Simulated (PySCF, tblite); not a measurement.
Isomers of C5H14N2Si2, one GFN2-xTB conformer each. Single-point energies are computed at PBE0/pcSseg-1 (PySCF, gas phase, no added dispersion term), electronic only.

```json
{"SMILES": "C#C[SiH2]N[SiH2]NC(C)C", "GFN2-xTB relative energy (kcal/mol)": "9.2"}
{"SMILES": "C[SiH2]N([SiH3])CCCC#N", "GFN2-xTB relative energy (kcal/mol)": "0.0"}
{"SMILES": "C=CC/C=N\\[SiH2]N(C)[SiH3]", "GFN2-xTB relative energy (kcal/mol)": "0.2"}
{"SMILES": "CC(C)([SiH2]N)[SiH2]CC#N", "GFN2-xTB relative energy (kcal/mol)": "28.3"}
{"SMILES": "C#CC[C@@H](CN[SiH3])N[SiH3]", "GFN2-xTB relative energy (kcal/mol)": "19.3"}
{"SMILES": "CN(C)[SiH2]C[SiH2]CC#N", "GFN2-xTB relative energy (kcal/mol)": "25.3"}
```

Conformers: `[CH:1]#[C:2][SiH2:3][NH:4][SiH2:5][NH:6][CH:7]([CH3:8])[CH3:9]` with C2–Si3–N4–Si5 178°, Si3–N4–Si5–N6 -176°, N4–Si5–N6–C7 172°, Si5–N6–C7–C8 44°; `[CH3:1][SiH2:2][N:3]([SiH3:4])[CH2:5][CH2:6][CH2:7][C:8]#[N:9]` with C1–Si2–N3–Si4 169°, Si2–N3–C5–C6 -106°, N3–C5–C6–C7 63°, C5–C6–C7–C8 68°; `[CH2:1]=[CH:2][CH2:3]/[CH:4]=[N:5]\[SiH2:6][N:7]([CH3:8])[SiH3:9]` with C1–C2–C3–C4 110°, C2–C3–C4–N5 90°, C4–N5–Si6–N7 114°, N5–Si6–N7–C8 158°; `[CH3:1][C:2]([CH3:3])([SiH2:4][NH2:5])[SiH2:6][CH2:7][C:8]#[N:9]` with C1–C2–Si4–N5 56°, C2–Si4–N5–H 51° and -172°, C1–C2–Si6–C7 65°, C2–Si6–C7–C8 178°; `[CH:1]#[C:2][CH2:3][C@@H:4]([CH2:5][NH:6][SiH3:7])[NH:8][SiH3:9]` with C2–C3–C4–C5 -64°, C3–C4–C5–N6 -174°, C4–C5–N6–Si7 164°, C3–C4–N8–Si9 90°; `[CH3:1][N:2]([CH3:3])[SiH2:4][CH2:5][SiH2:6][CH2:7][C:8]#[N:9]` with C1–N2–Si4–C5 -38°, N2–Si4–C5–Si6 90°, Si4–C5–Si6–C7 69°, C5–Si6–C7–C8 59°.

Q: What does PBE0/pcSseg-1 give for the same structures?

A: 
| SMILES | PBE0/pcSseg-1 E (Eh) | PBE0/pcSseg-1 (kcal/mol) | GFN2-xTB (kcal/mol) | point group |
| --- | --- | --- | --- | --- |
| C[SiH2]N([SiH3])CCCC#N | -886.79203 | 0.0 | 0.0 | C1 |
| CC(C)([SiH2]N)[SiH2]CC#N | -886.79131 | 0.5 | 28.3 | C1 |
| CN(C)[SiH2]C[SiH2]CC#N | -886.78001 | 7.5 | 25.3 | C1 |
| C#C[SiH2]N[SiH2]NC(C)C | -886.77539 | 10.4 | 9.2 | C1 |
| C=CC/C=N\[SiH2]N(C)[SiH3] | -886.76125 | 19.3 | 0.2 | C1 |
| C#CC[C@@H](CN[SiH3])N[SiH3] | -886.71595 | 47.7 | 19.3 | C1 |

Both levels put the same isomer lowest; measured from each level's own lowest isomer, the values differ by up to 28.4 kcal/mol (C#CC[C@@H](CN[SiH3])N[SiH3]: 19.3 against 47.7). As drawn, the lowest has a C≡N group and an Si–C bond, which the highest lacks; the highest has a C≡C bond and an N–H bond, which the lowest lacks. Neighbours under 2.5 kcal/mol apart (C[SiH2]N([SiH3])CCCC#N and CC(C)([SiH2]N)[SiH2]CC#N) can change places with a better method, another conformer or zero-point energy.

Q: Which frontier levels, dipoles and rotational constants go with these structures?

A: 
```
                     SMILES  HOMO (eV, PBE0/pcSseg-1)  LUMO (eV)  dipole (D)       A, B, C (MHz)
     C[SiH2]N([SiH3])CCCC#N                     -7.05       0.23        3.00  1450, 873.9, 621.7
   CC(C)([SiH2]N)[SiH2]CC#N                     -7.62       0.08        5.91  2153, 572.5, 519.3
     CN(C)[SiH2]C[SiH2]CC#N                     -6.49       0.39        4.65  2427, 509.7, 460.2
     C#C[SiH2]N[SiH2]NC(C)C                     -6.79      -0.13        1.75  3310, 395.1, 378.0
  C=CC/C=N\[SiH2]N(C)[SiH3]                     -6.69      -0.97        1.65  2658, 500.3, 450.8
C#CC[C@@H](CN[SiH3])N[SiH3]                     -6.51       0.41        1.13  1262, 652.1, 474.9
```

Q: What happens when harmonic zero-point energies from GFN2-xTB frequencies are added?

A: 
| SMILES | ZPE (kcal/mol) | electronic (kcal/mol) | with ZPE (kcal/mol) |
| --- | --- | --- | --- |
| C[SiH2]N([SiH3])CCCC#N | 110.3 | 0.0 | 0.0 |
| CC(C)([SiH2]N)[SiH2]CC#N | 110.8 | 0.5 | 0.9 |
| CN(C)[SiH2]C[SiH2]CC#N | 110.6 | 7.5 | 7.8 |
| C#C[SiH2]N[SiH2]NC(C)C | 110.8 | 10.4 | 10.8 |
| C=CC/C=N\[SiH2]N(C)[SiH3] | 109.1 | 19.3 | 18.1 |
| C#CC[C@@H](CN[SiH3])N[SiH3] | 107.8 | 47.7 | 45.2 |

The zero-point energies span 3.0 kcal/mol. The order is unchanged.

Wall time of the runs with 23 atoms in the input: PBE0/pcSseg-1 NMR shielding in PySCF (6 runs), 40 s to 2.2 min each. They ran on one thread of Arm Neoverse N1 or Intel Xeon 6975P-C. Each time covers all that its run computed. The hosts were shared with other jobs, which can slow a run.
